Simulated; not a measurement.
All-electron atom: Cr II in [Ne] 3s2 3p5 3d5 4f1 (not the ground configuration).

Calculated with a radial shooting solver on a logarithmic mesh with Libxc functionals: non-relativistic Kohn-Sham, PBE, spin-unpolarised, spherical densities, point nucleus.

Energy parts (eV):
| part | energy |
|---|---|
| total | -28346.776 |
| kinetic | 28323.504 |
| electron-nucleus | -66949.172 |
| Hartree | 11575.358 |
| exchange-correlation | -1296.466 |

Orbitals (lengths in bohr, moments of r in powers of bohr; r(max) is where P^2 peaks):
| orbital | occ. | eigenvalue (eV) | r(max) |
|---|---|---|---|
| 1s | 2 | -5856.940 | 0.04224 |
| 2s | 2 | -678.1668 | 0.2460 |
| 2p | 6 | -579.6066 | 0.1986 |
| 3s | 2 | -91.5383 | 0.7817 |
| 3p | 5 | -63.9589 | 0.7971 |
| 3d | 5 | -20.5387 | 0.8113 |
| 4f | 1 | -2.4845 | 8.094 |

The highest occupied level is 4f at -2.484 eV. Virial ratio -V/T = 2.00082.

Timing: the calculation behind this needed 0.11 s of wall time on one thread (processor not recorded).
